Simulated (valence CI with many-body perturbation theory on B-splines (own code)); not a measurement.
**Level structure of Ac⁶⁺**

Level of theory: relativistic CI+MBPT: five valence electrons over a frozen Dirac-Fock core [Xe] 4f14 5d10, radial functions for each j: 11 s, 11 p, 10 d, 8 f, 5 g, 2 h, with the one-electron correlation potential Σ1, the two-electron term Σ2, the three-electron term Σ3, Breit, model QED; selected CI, second order for the rest, scaled by the run's own slope (own B-spline code, finite nucleus).

Against measured spectra of neutral and singly charged lanthanides and actinides this method errs by a few hundred cm⁻¹ within a configuration and by up to about 5,000 between configurations. No measured levels were compared; by estimate levels hold to about 250 cm⁻¹ or 0.2 % of their energy and the worst to 1 %, as in measured heavy ions of charge 2 to 7; those with d or f electrons hold less well. Among the levels kept, up to 2300 cm⁻¹ of a level comes from second order outside the variational space, and about a tenth of that is noise between levels of different J, which matters for small intervals.

Levels 136 to 180 of 180, with energies above the lowest level, (6s^2 6p1/2^2 6p3/2) J=3/2. "Leading %" is the weight of the configuration and term that name the level; weights of strongly mixed levels are sums over their largest components and can fall short. In the jj column 3d3/2^4 stands for four electrons in 3d with j = 3/2. Lifetimes count E1, E2, E3, M1 and M2 decay at the calculated energies, and are blank where another channel may lead or the interval is too uncertain; long ones can be off by a factor of two.

```csv
No.,Configuration,Term,J,E (eV),Leading %,Lifetime,Leading jj,g
136,6s²6p²7p,²D°,3/2,46.125,29,224 ps,6s^2 6p1/2 6p3/2 7p3/2 (56 %),1.380
137,6s6p³6d,⁶D°,7/2,46.178,40,622 ps,6s 6p1/2^2 6p3/2 6d3/2 (57 %),1.403
138,5f6s²6p6d,⁴H,7/2,46.307,53,1.02 ns,5f5/2 6s^2 6p1/2 6d3/2 (88 %),0.791
139,5f6s6p³,⁴H,11/2,46.308,33,8.84 ns,5f7/2 6s 6p1/2 6p3/2^2 (68 %),1.242
140,5f6s²6p6d,⁴G,5/2,46.353,38,177 ps,5f5/2 6s^2 6p1/2 6d3/2 (85 %),0.801
141,5f6s6p³,⁶F,1/2,46.359,25,1.30 ns,5f5/2 6s 6p1/2 6p3/2^2 (65 %),0.100
142,6s²6p²7s,²P,3/2,46.488,47,27.3 ps,6s^2 6p3/2^2 7s (87 %),1.169
143,5f6s6p³,⁴F,9/2,46.578,12,839 ps,5f7/2 6s^2 6p1/2 6d3/2 (45 %),1.082
144,6s²6p²7p,²P°,3/2,46.669,51,176 ps,6s^2 6p1/2 6p3/2 7p3/2 (92 %),1.312
145,6s²6p²7p,²F°,7/2,46.680,46,139 ps,6s^2 6p1/2 6p3/2 7p3/2 (78 %),1.244
146,5f6s²6p6d,²F,7/2,46.802,14,620 ps,5f7/2 6s^2 6p1/2 6d3/2 (56 %),1.124
147,5f6s²6p6d,⁴I,11/2,46.852,38,713 ps,5f7/2 6s^2 6p1/2 6d3/2 (45 %),1.053
148,5f6s²6p6d,⁴F,3/2,46.941,16,364 ps,5f5/2 6s^2 6p1/2 6d3/2 (45 %),0.746
149,6s²6p²7p,²D°,5/2,47.001,54,186 ps,6s^2 6p1/2 6p3/2 7p3/2 (89 %),1.185
150,6s6p³6d,⁶D°,9/2,47.011,53,1.13 ns,6s 6p1/2^2 6p3/2 6d5/2 (84 %),1.429
151,5f6s²6p6d,⁴F,5/2,47.107,18,529 ps,5f7/2 6s^2 6p1/2 6d3/2 (79 %),1.115
152,5f6s²6p6d,⁴H,9/2,47.131,25,1.26 ns,5f7/2 6s^2 6p1/2 6d3/2 (42 %),1.093
153,5f6s²6p6d,⁴F,3/2,47.152,17,188 ps,6s^2 6p1/2^2 7d3/2 (42 %),0.756
154,5f6s6p³,⁴D,7/2,47.237,16,663 ps,5f7/2 6s^2 6p1/2 6d3/2 (28 %),1.198
155,5f6s²6p6d,⁴P,3/2,47.463,15,705 ps,5f7/2 6s^2 6p1/2 6d3/2 (74 %),1.320
156,5f6s6p³,⁴G,11/2,47.546,53,2.75 ns,5f7/2 6s 6p1/2 6p3/2^2 (46 %),1.221
157,5f6s6p³,⁴P,5/2,47.622,17,772 ps,5f5/2 6s 6p1/2 6p3/2^2 (30 %),1.222
158,5f6s6p³,⁴H,13/2,47.673,60,1.30 ns,5f7/2 6s 6p1/2 6p3/2^2 (60 %),1.209
159,6s6p³6d,⁴F°,3/2,47.682,30,254 ps,6s 6p1/2^2 6p3/2 6d5/2 (42 %),0.976
160,6s²6p²7d,²D,5/2,47.712,20,186 ps,6s^2 6p1/2^2 7d5/2 (81 %),1.194
161,5f6s6p³,⁴F,9/2,47.722,23,346 ps,5f5/2 6s 6p1/2 6p3/2^2 (38 %),1.182
162,5f6s²6p6d,⁴D,1/2,47.779,28,679 ps,5f5/2 6s^2 6p1/2 6d3/2 (60 %),0.621
163,5f6s6p³,⁴D,3/2,47.901,21,348 ps,5f7/2 6s 6p1/2 6p3/2^2 (58 %),1.051
164,5f6s6p³,⁴F,7/2,48.023,38,221 ps,5f5/2 6s 6p1/2 6p3/2^2 (35 %),1.092
165,6s²6p²7p,²P°,1/2,48.099,68,200 ps,6s^2 6p1/2 6p3/2 7p3/2 (77 %),0.691
166,6s²6p²7s,²S,1/2,48.105,70,46.6 ps,6s^2 6p3/2^2 7s (93 %),1.982
167,6s6p³6d,⁴D°,5/2,48.218,33,131 ps,6s 6p1/2^2 6p3/2 6d5/2 (80 %),1.385
168,5f6s²6p6d,²H,9/2,48.258,23,118 ps,5f5/2 6s^2 6p1/2 6d5/2 (50 %),1.014
169,5f6s6p³,⁴F,5/2,48.258,29,376 ps,5f7/2 6s 6p1/2 6p3/2^2 (35 %),1.144
170,5f6s6p³,⁴P,3/2,48.301,28,395 ps,5f5/2 6s 6p1/2 6p3/2^2 (58 %),1.368
171,5f6s²6p6d,⁴H,7/2,48.440,24,41.4 ps,5f5/2 6s^2 6p1/2 6d3/2 (63 %),0.930
172,5f6s6p³,⁴P,1/2,48.483,31,192 ps,5f5/2 6s 6p1/2 6p3/2^2 (43 %),2.016
173,5f6s6p³,²H,11/2,48.591,44,941 ps,5f7/2 6s 6p1/2 6p3/2^2 (31 %),1.088
174,6s6p³6d,²P°,3/2,48.668,30,235 ps,6s 6p1/2^2 6p3/2 6d3/2 (29 %),1.196
175,5f6s²6p6d,⁴G,5/2,48.691,19,52.1 ps,5f5/2 6s^2 6p1/2 6d3/2 (40 %),0.931
176,5f6s²6p6d,⁴G,7/2,48.710,20,54.5 ps,5f5/2 6s^2 6p1/2 6d5/2 (48 %),0.985
177,5f6s²6p6d,²P,3/2,48.719,21,48.0 ps,5f7/2 6s^2 6p1/2 6d5/2 (26 %),0.971
178,5f6s²6p6d,⁴G,5/2,48.809,23,66.0 ps,5f5/2 6s^2 6p1/2 6d5/2 (37 %),0.893
179,6s²6p²8s,⁴P,1/2,48.918,29,123 ps,6s^2 6p1/2^2 8s (58 %),2.000
180,5f6s²6p6d,⁴H,9/2,48.955,14,53.4 ps,5f7/2 6s^2 6p1/2 6d3/2 (52 %),1.080
```

Where two levels of one J and parity lie close, their mixing, g and order are uncertain.

Timing: the calculation behind this took 15 min of wall time on one thread of Intel Xeon at 2.3 GHz. The host was shared with other jobs, which can slow a run.
